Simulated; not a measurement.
Exchange energies: the exact (Fock) value of the Kohn-Sham orbitals and density-functional approximations, as 100 (|E| - |E exact|)/|E exact|, negative where the magnitude is too small. Species: Cl2+ [Ne] 3s2 3p3; B4+ 1s1; Mn [Ar] 3d5 4s2; Fr+ [Rn]; Sb4+ [Kr] 4d10 5s1. All-electron calculation, non-relativistic Kohn-Sham, PBE, spin-polarised, spherical densities, point nucleus. Program: a radial shooting solver on a logarithmic mesh with Libxc functionals. Every spin shell is full or empty, so the densities are truly spherical. Functionals are evaluated on that one density, not self-consistently.

| functional | Cl2+ | B4+ | Mn | Fr+ | Sb4+ |
|---|---|---|---|---|---|
| exact (hartree) | -26.8943 | -1.55628 | -50.8762 | -394.255 | -162.684 |
| LDA | -7.88 | -14.19 | -6.41 | -3.71 | -4.86 |
| PW91 | -0.14 | -1.71 | +0.18 | 0.00 | -0.04 |
| OPTX | +0.07 | -0.54 | +0.63 | +1.94 | +1.25 |
| WC | -1.59 | -3.97 | -1.02 | -0.64 | -0.89 |
| AM05 | -6.90 | -10.98 | -5.76 | -3.53 | -4.52 |
| B86b | +0.06 | -1.06 | +0.30 | -0.05 | -0.03 |
| G96 | +0.08 | -0.35 | +0.41 | +0.43 | +0.33 |
| SCAN | +0.27 | +0.04 | +0.40 | +0.01 | +0.15 |
| r2SCAN | 0.00 | +0.04 | +0.13 | -0.23 | -0.12 |
| Tao-Mo | -0.17 | +0.06 | -0.24 | -0.87 | -0.83 |

Timing: 5 timed runs behind this took 0.06 to 0.27 s of wall time each (median 0.15 s), on one thread (processor not recorded).
